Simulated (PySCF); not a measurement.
# TDDFT excited states: C6HF5

C6HF5.
SMILES: `FC1=CC(F)=C(F)C(F)=C1F`

Theory: TDDFT CAM-B3LYP/def2-SVPD, vertical, gas phase, core orbitals frozen in the response (PySCF 2.14.0, density-fitted response routines). Isolated species at its PBE0-D3(BJ)/def2-SVP geometry, gas phase.

Q: What does the calculation give for the low-lying excited states?

A: 

| state | E (eV) | E (kJ/mol) | λ (nm) | f | symmetry | main configurations (H = HOMO, L = LUMO) |
| --- | --- | --- | --- | --- | --- | --- |
| S1 | 5.37 | 518 | 230.7 | 0.013 | B1 or B2 | H→L (67%), H-1→L+1 (32%) |
| S2 | 6.03 | 582 | 205.7 | 0.0000 | – | H→L+2 (94%) |
| S3 | 6.21 | 599 | 199.8 | 0.0001 | – | H-1→L (52%), H→L+1 (47%) |
| S4 | 6.33 | 611 | 195.7 | 0.0017 | – | H-1→L+2 (94%) |
| S5 | 7.13 | 688 | 173.9 | 0.605 | A1 | H→L+1 (51%), H-1→L (46%) |
| S6 | 7.16 | 691 | 173.2 | 0.580 | B1 or B2 | H-1→L+1 (66%), H→L (31%) |
| S7 | 7.48 | 722 | 165.7 | 0.015 | B1 or B2 | H→L+3 (86%) |
| S8 | 7.81 | 753 | 158.8 | 0.0000 | – | H→L+4 (80%), H→L+7 (10%) |
| S9 | 8.03 | 775 | 154.4 | 0.0000 | – | H-1→L+3 (88%) |
| S10 | 8.07 | 779 | 153.6 | 0.0089 | B1 or B2 | H-1→L+4 (82%) |

Triplets (Tamm–Dancoff): T1 4.04 eV, H→L+1 (49%), H-1→L (46%); T2 4.58 eV, H→L (92%); T3 4.77 eV, H-1→L (51%), H→L+1 (48%); T4 5.35 eV, H-1→L+1 (93%).

The lowest singlet lies at 5.37 eV (231 nm, ultraviolet) and is weak; its leading configuration is HOMO→LUMO (67%). The most intense listed level is S5 at 7.13 eV (174 nm, f = 0.605), 1.75 eV above S1. Löwdin shares by element: HOMO carbon 64% or more (atoms not listed hold the other 36%); LUMO carbon 66% or more (atoms not listed hold the other 34%). The oscillator strengths of these states sum to 1.223; summed over the whole spectrum of an exact calculation they would give the number of electrons, 82 (Thomas–Reiche–Kuhn). Of the 10 states listed, 4 reach f = 0.01 and 4 stay under 0.0005. Weighted by f, the mean energy of these states is 7.13 eV. Symmetry labels in C2v follow from the direction of the transition dipole and are given only for states with f of 0.002 or more; B1 and B2 swap with the choice of axes. Singlets were solved by full linear response, triplets in the Tamm–Dancoff approximation.

Time: 31 s wall, 71 s CPU; peak memory 1.4 GiB. Hardware: 2 threads of an AMD EPYC 7R13, shared host with 192 logical CPUs at a one-minute load of 55.
